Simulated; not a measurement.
CH4BClF2Si. Total charge 0; spin multiplicity 1. The bonds changed during the relaxation, so this is another structure than the one it started from.

```json
{"atom": "B1", "x (Å)": "-0.246", "y (Å)": "-0.984", "z (Å)": "0.388"}
{"atom": "C2", "x (Å)": "-1.119", "y (Å)": "0.124", "z (Å)": "0.830"}
{"atom": "F3", "x (Å)": "-2.159", "y (Å)": "0.575", "z (Å)": "0.193"}
{"atom": "F4", "x (Å)": "-0.916", "y (Å)": "0.877", "z (Å)": "1.865"}
{"atom": "Si5", "x (Å)": "0.842", "y (Å)": "0.290", "z (Å)": "-0.821"}
{"atom": "Cl6", "x (Å)": "1.807", "y (Å)": "1.800", "z (Å)": "0.188"}
{"atom": "H7", "x (Å)": "0.580", "y (Å)": "-1.361", "z (Å)": "1.166"}
{"atom": "H8", "x (Å)": "-0.677", "y (Å)": "-1.648", "z (Å)": "-0.516"}
{"atom": "H9", "x (Å)": "1.873", "y (Å)": "-0.593", "z (Å)": "-1.413"}
{"atom": "H10", "x (Å)": "0.016", "y (Å)": "0.919", "z (Å)": "-1.879"}
```

Task: List the harmonic frequencies (cm⁻¹, unscaled) at PBE0-D4/def2-TZVP. (An estimate is asked.)

Result: The calculation gave: 53, 92, 126, 195, 377, 462, 490, 550, 592, 645, 695, 705, 777, 829, 849, 910, 936, 1138, 1301, 1470, 2237, 2254, 2547, 2655.

Task: Is this a minimum?

Result: Yes, all 24 modes are real.

Task: Give the ideal-gas thermochemistry at 298.15 K and 1 bar (rigid rotor, harmonic oscillator; point group C1, symmetry number 1).

Result: Zero-point energy 136.9 kJ/mol; H(298) − E = 159.2 kJ/mol; entropy 367.0 J/(mol·K), of which translation 169.4, rotation 118.5, vibration 79.1; G(298) − E = 49.8 kJ/mol. Modes under 100 cm⁻¹ are hindered rotations or soft bends, so the harmonic entropy is rough.

Task: And at 400, 500, 600, 800 and 1000 K?

Result: 
```
T (K)  H − E (kJ/mol)  S (J/mol/K)  G − E (kJ/mol)
  400           172.3        404.6            10.4
  500           187.1        437.5           -31.7
  600           203.3        467.0           -76.9
  800           238.8        518.0          -175.6
 1000           277.2        560.8          -283.6
```

Task: Rotational constants (cm⁻¹)?

Result: 0.1159, 0.04918, 0.0413.

Wall times of runs on this molecule (10 atoms): PBE0-D4/def2-TZVP relaxation, 5.1 min; PBE0-D4/def2-TZVP vibrational analysis, 6.4 min. They ran on 4 threads (processor not recorded). The program was a development build.
